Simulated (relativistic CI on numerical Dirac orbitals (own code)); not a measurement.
**Forbidden lines of Fm47+**

Calculated at this level of theory: Dirac-Coulomb-Breit CI, separate exchange-only KLI orbitals for each configuration, model QED (radiative potential, 1s self-energy scaled to tabulated hydrogen-like ionisation energies), unscaled Slater integrals (own radial code, finite nucleus).

Configuration list (outside the closed core [Ar] 3d10 4p6 4d10): 4s2.4f7, 4s2.4f6.5s, 4s2.4f5.5s2, 4s.4f8, 4f9, 4f7.5s2. Levels of other configurations are missing.

```
λ vac (nm)                  Lower                  Upper  Type   A (s⁻¹)  log gf
    44.441    4s2.4f7 4D°_7/2 [1]   4s2.4f7 2G°_9/2 [10]    M1  8.18e+03   -5.62
    46.296    4s2.4f7 8S°_7/2 [2]   4s2.4f7 6P°_5/2 [22]    M1  1.13e+05   -4.66
    49.684    4s2.4f7 8S°_7/2 [2]   4s2.4f7 6D°_9/2 [20]    M1  3.03e+04   -4.95
    51.550    4s2.4f7 8S°_7/2 [2]   4s2.4f7 4G°_9/2 [19]    M1  1.54e+04   -5.21
    58.072    4s2.4f7 4D°_7/2 [1]    4s2.4f7 4H°_9/2 [4]    M1  6.61e+04   -4.48
    58.284    4s2.4f7 4D°_7/2 [1]    4s2.4f7 4D°_5/2 [3]    M1  1.48e+05   -4.35
    59.057    4s2.4f7 8S°_7/2 [2]   4s2.4f7 2F°_7/2 [16]    M1  4.63e+04   -4.71
    59.707    4s2.4f7 4H°_9/2 [4]   4s2.4f7 6D°_7/2 [24]    M1  2.43e+04   -4.98
    62.358    4s2.4f7 4H°_9/2 [4]  4s2.4f7 6I°_11/2 [23]    M1  5.92e+04   -4.38
    62.966    4s2.4f7 4D°_5/2 [3]   4s2.4f7 6P°_5/2 [22]    M1  1.01e+05   -4.44
    64.839    4s2.4f7 8S°_7/2 [2]   4s2.4f7 8S°_7/2 [14]    M1  1.44e+05   -4.14
    69.705    4s2.4f7 4H°_9/2 [4]   4s2.4f7 6D°_9/2 [20]    M1  3.35e+04   -4.61
    71.966   4s2.4f7 2H°_11/2 [7]  4s2.4f7 6I°_13/2 [25]    M1  3.83e+04   -4.38
    72.703   4s2.4f7 4K°_17/2 [5]  4s2.4f7 6I°_17/2 [21]    M1  8.67e+04   -3.91
    72.876    4s2.4f7 4D°_7/2 [6]   4s2.4f7 6D°_7/2 [24]    M1  8.68e+04   -4.26
    73.436    4s2.4f7 4H°_9/2 [4]   4s2.4f7 4G°_9/2 [19]    M1  2.22e+04   -4.75
    82.842   4s2.4f7 2I°_13/2 [8]  4s2.4f7 6I°_11/2 [23]    M1  1.87e+04   -4.64
    87.422    4s2.4f7 4D°_7/2 [1]    4s2.4f7 8S°_7/2 [2]    M1  8.15e+04   -4.13
    89.863  4s2.4f7 4K°_15/2 [11]  4s2.4f7 6I°_13/2 [25]    M1  1.68e+04   -4.54
    113.54    4s2.4f7 8S°_7/2 [2]    4s2.4f7 4D°_7/2 [6]    M1  1.94e+04   -4.52
```

Terms are leading LS components. Brackets give the number of a level in order of energy, since labels repeat. The list gives strong lines, with weight on those to low levels, among the lowest 200 of 2202 levels, so that lines to higher ones, which can be the strongest, are missing. Levels whose partners in the same complex of configurations lie outside the list can be far off, and so can their lines. Rates are taken at the computed energies, electric ones in the length gauge.

At this charge energies of transitions that change n are usually good to better than 1 %, and those within a shell (Δn = 0) to a few per cent.

LS names give the leading component of a level, which can be under half, so a name can repeat, a term be missing and a line seem to break the LS rules.

The run behind this took 0.91 s of wall time on one thread (processor not recorded).
